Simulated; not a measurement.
All-electron atom: Te II in [Kr] 4d10 5s1 5p3 5d1 (not the ground configuration). Method: scalar-relativistic Kohn-Sham, LDA (Slater exchange, Perdew-Wang correlation), spin-unpolarised, spherical densities, finite nucleus; Fermi nuclear charge, rms radius 4.7423 fm; computed with a radial shooting solver on a logarithmic mesh with Libxc functionals.

Local quantities along the radius. ELF = 1/(1 + alpha^2) is the electron localisation function; alpha = (tau - tau_W)/tau_unif compares the Pauli kinetic energy density with that of the uniform gas; r v_xc is r times the local exchange-correlation potential (hartree bohr); s = |grad rho|/(2 (3 pi^2)^(1/3) rho^(4/3)) is the reduced gradient. tau is taken from the large components.

r (bohr)    ELF    alpha   r v_xc       s
0.002487  0.999  0.02590  -0.1170  0.5583
0.002919  0.999  0.02731  -0.1342  0.5404
0.003398  0.999  0.02909  -0.1525  0.5279
0.003988  0.999  0.03157  -0.1740  0.5191
0.004679  0.999  0.03487  -0.1978  0.5147
0.005491  0.998  0.03930  -0.2238  0.5146
0.006393  0.998  0.04495  -0.2507  0.5187
0.007502  0.997  0.05310  -0.2810  0.5274
0.008804  0.996  0.06461  -0.3128  0.5410
0.01025   0.994  0.08028  -0.3440  0.5588
0.01203   0.989   0.1047  -0.3771  0.5830
0.01411   0.980   0.1422  -0.4093  0.6130
0.01643   0.962   0.1981  -0.4382  0.6460
0.01928   0.921   0.2927  -0.4655  0.6830
0.02263   0.833   0.4475  -0.4891  0.7154
0.02634   0.686   0.6764  -0.5084  0.7286
0.03091   0.496    1.007  -0.5276  0.7018
0.03628   0.358    1.339  -0.5506  0.6126
0.04223   0.318    1.464  -0.5818  0.4811
0.04956   0.375    1.292  -0.6293  0.3513
0.05816   0.513   0.9752  -0.6904  0.2870
0.06771   0.653   0.7291  -0.7538  0.2932
0.07945   0.740   0.5930  -0.8153  0.3468
0.09324   0.745   0.5845  -0.8611  0.4238
0.1085    0.662   0.7141  -0.8850  0.4943
0.1274    0.483    1.034  -0.8952  0.5202
0.1495    0.337    1.404  -0.9111  0.4370
0.1754    0.348    1.368  -0.9597  0.2853
0.2042    0.503   0.9940   -1.038  0.2169
0.2397    0.683   0.6809   -1.124  0.2627
0.2812    0.762   0.5583   -1.174  0.3814
0.3274    0.729   0.6094   -1.163  0.5333
0.3842    0.516   0.9684   -1.095  0.6903
0.4509    0.233    1.816   -1.021  0.6556
0.5249    0.217    1.900   -1.022  0.3437
0.616     0.494    1.012   -1.110  0.1906
0.7228    0.732   0.6055   -1.203  0.2803
0.8415    0.769   0.5481   -1.236  0.4291
0.9875    0.694   0.6638   -1.201  0.6055
1.159     0.512   0.9766   -1.111  0.7826
1.349     0.312    1.486   -1.012  0.8885
1.583     0.218    1.891  -0.9332  0.8494
1.858     0.271    1.638  -0.8968  0.7492
2.163     0.400    1.225  -0.8811  0.7643
2.538     0.449    1.108  -0.8547  0.9141
2.979     0.338    1.399  -0.8050   1.156
3.467     0.179    2.144  -0.7395   1.436
4.069     0.073    3.553  -0.6628   1.751
4.775     0.032    5.478  -0.5881   2.106
5.604     0.016    7.751  -0.5154   2.655
6.524     0.008    10.90  -0.4422   3.621
7.656     0.003    17.54  -0.3569   5.548
8.984     0.001    33.83  -0.2665   9.365
10.46     0.000    76.99  -0.1844   16.88
12.27     0.000    231.4  -0.1115   34.98

On this mesh the ELF has minima near r = 0.042, 0.15, 0.52, 1.6 bohr, which separate the shells, and maxima near 0.093 (0.75), 0.28 (0.76), 0.84 (0.77), 2.5 (0.45).

Self-consistent cycle (total energy in hartree, residual of the potential): 1: -6786.458920, 4e+00; 2: -6787.279470, 2e+00; 3: -6787.502435, 3e-01; 4: -6787.513645, 4e-02; 5: -6787.513870, 6e-03; 6: -6787.514067, 1e-03; 7: -6787.514039, 6e-04; 8: -6787.514040, 2e-04; 9: -6787.514040, 3e-05; 10: -6787.514040, 1e-05; 11: -6787.514040, 9e-08; 12: -6787.514040, 1e-08; 13: -6787.514040, 6e-09.

Time and hardware: the calculation behind this took 0.13 s (wall time) on one thread (processor not recorded).
